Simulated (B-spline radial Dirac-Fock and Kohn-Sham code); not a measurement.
Electron momentum distribution of Bk¹³⁺: Compton profiles

System: berkelium as Bk¹³⁺, [Xe] 4f14 5d10 5f2 6s2 6p2.

Level of theory: the impulse approximation on Dirac-Fock densities; a radial B-spline solver. pz is in atomic units of momentum; subshell profiles are per electron, for a selection of subshells; open shells are spread over both j values by their weights.

```
 pz   J total   J 4p1/2   J 5d5/2   J 6s1/2   J 6p3/2
  1     5.897    0.0658     0.125     0.167     0.227
1.2     5.675    0.0658     0.124     0.120     0.190
1.4     5.456    0.0657     0.123    0.0856     0.150
1.6     5.248    0.0655     0.122    0.0647     0.112
1.8     5.054    0.0653     0.120    0.0542    0.0798
  2     4.871    0.0650     0.116    0.0504    0.0563
2.5     4.427    0.0638     0.103    0.0492    0.0313
  3     3.959    0.0619    0.0847    0.0410    0.0292
  4     3.057    0.0558    0.0445    0.0153    0.0199
  5     2.449    0.0469    0.0183   0.00730   0.00722
  7     1.824    0.0266   0.00627   0.00547   0.00345
 10     1.168   0.00821   0.00476   0.00107   0.00132
 15    0.5827   0.00472  0.000777  0.000649  0.000371
 20    0.3363   0.00319  0.000456  0.000149  0.000217
 30    0.1378  0.000461  0.000253  7.70e-05  2.86e-05
 40   0.06708  0.000268  7.52e-05  2.94e-05  2.47e-05
 60   0.02228  0.000168  6.31e-06  2.91e-06  9.20e-06
100  0.005452  2.79e-05    < 1e-6  1.96e-06    < 1e-6
```

Q: What is the peak value J(0), and which subshell contributes most to it?

A: J(0) = 6.563. The 6s1/2 subshell gives the largest part, 12 %.

Mean momentum ⟨p⟩ by subshell (a.u.): 1s1/2 124, 2s1/2 43.9, 2p1/2 56.7, 2p3/2 44.0, 3s1/2 21.5, 3p1/2 25.6, 3p3/2 21.8, 3d3/2 26.2, 3d5/2 25.1, 4s1/2 11.6, 4p1/2 13.1, 4p3/2 11.5, 4d3/2 13.0, 4d5/2 12.5, 4f5/2 13.8, 4f7/2 13.6, 5s1/2 6.00, 5p1/2 6.47, 5p3/2 5.79, 5d3/2 6.06, 5d5/2 5.86, 5f5/2 5.55, 5f7/2 5.47, 6s1/2 3.24, 6p1/2 3.41, 6p3/2 3.12.

Values without a named source are computed, but for edge energies of neutral atoms, which are taken from tables.
